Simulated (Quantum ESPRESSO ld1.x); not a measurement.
Se2+, configuration [Ar] 3d10 4s2 4p2 (the NIST ground configuration). All-electron calculation, Dirac Kohn-Sham, LDA (Slater exchange, Perdew-Zunger correlation), spin-unpolarised, spherical densities, point nucleus; open shells are shared between the two j in proportion to 2j + 1; speed of light set to 171.295 atomic units (1.25 times the physical value, a model run). Program: ld1.x of Quantum ESPRESSO 7.5.

Spin-orbit splittings of the eigenvalues, e(l+1/2) - e(l-1/2), with zeta = 2 splitting/(2l+1) and mean radii in bohr:

| shell | occ. | splitting (eV) | zeta (eV) | <r> j=l-1/2 | <r> j=l+1/2 |
|---|---|---|---|---|---|
| 2p | 6 | 26.33 | 17.55 | 0.1702 | 0.1726 |
| 3p | 6 | 3.711 | 2.474 | 0.5872 | 0.5939 |
| 3d | 10 | 0.5778 | 0.2311 | 0.6263 | 0.6290 |
| 4p | 2 | 0.3344 | 0.2230 | 1.970 | 1.990 |

Timing: the calculation behind this took 0.69 s of wall time on one thread (processor not recorded).
